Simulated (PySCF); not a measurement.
- σ from GIAO-PBE0/pcSseg-1
- coordinates at the PBE0-D3(BJ)/def2-SVP level
- program: PySCF 2.14.0 with density-fitted response routines
- one averaged value for each set of equivalent atoms, in vacuum, no relativistic terms, one conformer

Referencing at the same level of theory: ¹H, ¹³C against TMS. Carbons bonded to boron are broad in practice. Shifts are as computed. Against solution values, carbons near 30 ppm lie about +2 ppm off and those near 130 ppm about +5 ppm. Of 1313 compounds with measured shifts, 239 miss one by over three times the rms of a fit or turn the order of signals round; such compounds aren't used in these exercises. OH and NH positions are gas-phase values without hydrogen bonding to other molecules.

Question: Order these molecules by the shift of their most shielded carbon, lowest δ first.
A. C=CP1C=C1C(F)(F)F
B. [BH3-][NH2+]CC
C. CN([SiH3])Cc1ccncc1
D. [BH3-][NH+](C)C

Answer: B (17.4 ppm, methyl carbon), C (36.1 ppm, methyl carbon bonded to N), D (44.9 ppm, methyl carbon bonded to N), A (127.7 ppm, CF3 carbon).

Question: How many ¹³C and ¹H signals does each give (equivalence by symmetry and fast rotation, but not about amide C–N or C=N bonds)? `CN([SiH3])Cc1ccncc1`, `[BH3-][NH2+]CC`, `C=CP1C=C1C(F)(F)F`, `[BH3-][NH+](C)C`

Answer: CN([SiH3])Cc1ccncc1: 5 C, 5 H; [BH3-][NH2+]CC: 2 C, 4 H; C=CP1C=C1C(F)(F)F: 5 C, 4 H; [BH3-][NH+](C)C: 1 C, 3 H.

Cost: 4 timed runs behind this (PBE0/pcSseg-1 NMR shielding; inputs of 13 to 22 atoms) took 5.5 to 51 s of wall time each, on one thread of Arm Neoverse V1 or Arm Neoverse V2 (where recorded). Some hosts were shared with other jobs.
